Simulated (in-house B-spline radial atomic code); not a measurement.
Ionising Bk XCV (Bk94+) with different functionals

Computed with an all-electron radial atomic-structure program (B-spline basis): scalar-relativistic (spin-free X2C) Hamiltonian, Fermi nucleus of rms radius 5.81532 fm, spin-polarised at highest spin, spherical fractional occupations for the functionals, the average over the highest-spin determinants for Hartree-Fock. The ionisation energy is the difference of two self-consistent energies, [He] 2s1 → 1s2, without Breit or QED terms; ε is the level of the shell that loses the electron (its least bound occupied spin orbital). There is no spin-orbit coupling in this Hamiltonian.

| method | rung | ΔSCF (eV) | -ε(2s) (eV) |
| --- | --- | --- | --- |
| HF fractional | Hartree-Fock | ? | ? |
| Hartree-Fock | Hartree-Fock | 37528.0 | 37528.0 |
| PBE | GGA | 37543.4 | 37345.1 |
| revTPSS | meta-GGA | 37535.7 | 37352.5 |
| BHandHLYP | global hybrid | 37536.3 | 37438.4 |
| B3LYP | global hybrid | ? | ? |
| wB97X | range-separated hybrid | 37519.3 | 37384.2 |

Problem. What does HF fractional give?

Solution. ΔSCF 37528.0 eV, and -ε(2s) = 37528.0 eV.

Problem. What does B3LYP give?

Solution. ΔSCF 37537.8 eV, and -ε(2s) = 37381.8 eV.

Problem. Among the functionals, which spreads more, the ΔSCF values or the orbital energies?

Solution. The orbital energies: ΔSCF values span about 24.1 eV and the orbital energies 93.3 eV.

Problem. How do they compare with the NIST value?

Solution. NIST lists 37457.6 eV ± 0.9 (tabulated theory, ground level to ground level). Errors run from +61.7 to +85.8 eV. The correlated functionals all miss on the same side by more than they spread, so the cause is common to them (Breit-QED terms, or a listed next ion that isn't the cheapest removal here) and closeness doesn't rank the functionals. Hartree-Fock also lacks correlation.

Time and hardware: 7 timed runs behind this took 0.05 to 0.1 s of wall time each (median 0.08 s), on one thread (processor not recorded).
